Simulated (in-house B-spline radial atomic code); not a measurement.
## RPA and G0W0 on r2SCAN: Mc V (Mc4+)

Configuration [Rn] 5f14 6d10 7s1, highest spin, mean-field start r2SCAN. Computed with an all-electron radial atomic-structure program (B-spline basis): all electrons, scalar-relativistic (spin-free one-electron X2C), finite nucleus, each spin shell either full or empty, empty states to l = 9 with an (l + 1/2)⁻⁴ tail; G0W0 by contour deformation at full frequency.

The configuration is carried over from the isoelectronic series.

Without the two-electron picture change, the correlation of inner shells comes somewhat too large for so heavy an element.

RPA overbinds a lone outer s electron by self-correlation, and G0W0 tends to as well.

Command:
```bash
python run_gw.py task.json out
```
Settings (radii: box in bohr, nucleus in fm):
```
Z                        115
electrons                111
configuration            [Rn] 5f14 6d10 7s1
hamiltonian              x2c
method                   r2scan
lmax                     9
rms_radius               6.10357
spin_polarised           True
box_radius               11.96
intervals                66
```

Cost of the run: 20 s on 1 thread of Arm Neoverse N1, on a shared host.

Energies (hartree):

| term | value |
| --- | --- |
| mean-field total | -50562.31790 |
| Hartree-Fock functional on these orbitals | -50546.86741 |
| direct second order | -12.376 |
| second-order exchange | 2.9619 |
| SOSEX correction | 2.8176 |

Question: What is the RPA correlation energy, and what remains with SOSEX?

Answer: RPA gives -10.981 hartree (-2.69 eV per electron); RPA + SOSEX gives -8.1635, and the second-order doubles -9.4139 hartree (no singles). SOSEX takes back 26 % of the RPA value.

Quasi-particle levels (eV):

```json
{"level": "7s up", "occupied": "yes", "mean field": "-54.87", "Σx - vxc": "-3.85", "Σc": "?", "QP weight": "?", "G0W0": "?"}
{"level": "7s down", "occupied": "no", "mean field": "-53.21", "Σx - vxc": "7.42", "Σc": "-2.85", "QP weight": "0.955", "G0W0": "-48.64"}
```

G0W0 = mean field + (Σx - vxc) + Σc, with Σc (partial-wave tail included) taken at the quasi-particle energy. Only the outer levels were computed. Levels of low weight are left out.

Question: Where does G0W0 put 7s up?

Answer: At -60.26 eV, with Σc = -1.54 eV and a quasi-particle weight of 0.924.
